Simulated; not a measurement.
Reaction (hydrogenolysis of a C–O bond): `C[CH](O)[SnH3]` + H₂ → `C[CH2][SnH3]` + H₂O

Gas-phase electronic energies from the program, PBE0-D4/def2-TZVP geometries. CBS: MP2 limit from def2 TZ/QZ plus the TZ coupled-cluster correction, frozen cores. This one scheme is used for every species. Functionals use def2-TZVPP. B3LYP here is the variant with VWN-RPA as its local correlation; programs differ in this. def2 core potentials past Kr. For Sn outer-core shells are correlated without core-valence functions, which leaves a few kJ/mol of doubt a bond. Each species was taken in one conformer, which may not be the lowest.

CCSD(T)/CBS gives -1.21 eV.

Another level gave -1.19 eV. Which?
A. HF/def2-TZVPP
B. CCSD/def2-TZVPP
C. B3LYP/def2-TZVPP
D. B3LYP-D4/def2-TZVPP

C. B3LYP -1.19, B3LYP-D4 -1.13, CCSD/def2-TZVPP -1.23, HF/def2-TZVPP -1.31 eV.

Largest T1 diagnostic among the species: 0.012.

In def2-TZVPP, CCSD(T) changes the Hartree–Fock value by +0.12 eV (the triples alone add +0.04 eV) and MP2 changes it by +0.09 eV. The D4 term adds +0.06 eV with B3LYP and +0.03 eV with PBE0; it sums over pairs of atoms, weighted by their polarisabilities, and B3LYP, whose exchange is more repulsive, gets the larger term.

CCSD(T)/CBS has its own doubt, a few kJ/mol and more with outer-core shells, so smaller differences from it don't rank the levels.

Wall-clock times of runs on species here (2 to 12 atoms): PBE0-D4/def2-TZVP vibrational analysis (3 runs), 0.15 to 83 s each; PBE0-D4/def2-TZVPP single point (4 runs), 0.05 to 2.4 s each; PBE0-D4/def2-TZVP relaxation (4 runs), 0.15 to 18 s each; CCSD(T)/def2-TZVPP single point (4 runs), 0.1 s to 3.2 min each. They ran on 2 to 4 threads of Arm Neoverse V2 (where recorded). Some hosts were shared, and the program was a development build.
